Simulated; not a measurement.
Ideal-gas functions of `C[SiH2][Se]` radical at 298.15 K and 1 bar, from a frequency run at PBE0-D4/def2-TZVP.

Molar mass 124.1 g/mol, point group Cs (symmetry number 1), electronic degeneracy 2, moments of inertia 31.432, 215.952, 238.327 u Å². Harmonic wavenumbers (cm⁻¹, unscaled): 156, 159, 316, 385, 521, 675, 729, 873, 882, 916, 1274, 1441, 1447, 2196, 2211, 3050, 3135, 3148.

Use S(trans) = R[1.5 ln M + 2.5 ln T − 1.1517]; rotational temperatures θ = 24.2544 K / I; S(rot) = R[ln(√π/σ · √(T³/θAθBθC)) + 1.5]; for each mode x = 1.438777 ν̃/T, S = R[x/(eˣ − 1) − ln(1 − e⁻ˣ)] and H = RT x/(eˣ − 1); 1 cm⁻¹ = 0.0119627 kJ/mol; R = 8.31446 J/(mol·K).

Question: By hand: the entropy, in J/(mol·K).

Answer: Translation 169.0. Rotation: θ = 0.7716, 0.1123, 0.1018 K, giving 108.0. Vibration, mode by mode: 10.87, 10.72, 5.57, 4.27, 2.54, 1.41, 1.14, 0.65, 0.63, 0.55, 0.13, 0.06, 0.06, 0.00, 0.00, 0.00, 0.00, 0.00, in all 38.6. Electronic 5.8. Sum 321.4 J/(mol·K).

Question: By hand: H − E and G − E in kJ/mol, counted from the electronic energy.

Answer: Zero-point energy ½ × 23514 × 0.0119627 = 140.6; thermal vibration 6.9; translation, rotation and pV give 4 RT = 9.9. H − E = 157.4 kJ/mol, and G − E = 157.4 − 298.15 × 321.4/1000 = 61.6 kJ/mol.

Vibration gives 12 % of the entropy.

Wall times of runs on this molecule (8 atoms): PBE0-D4/def2-TZVP relaxation, 44 s; PBE0-D4/def2-TZVP vibrational analysis, 2 min. They ran on 4 threads of Arm Neoverse V1. The hosts were shared, so the times are rough. The program was a development build.
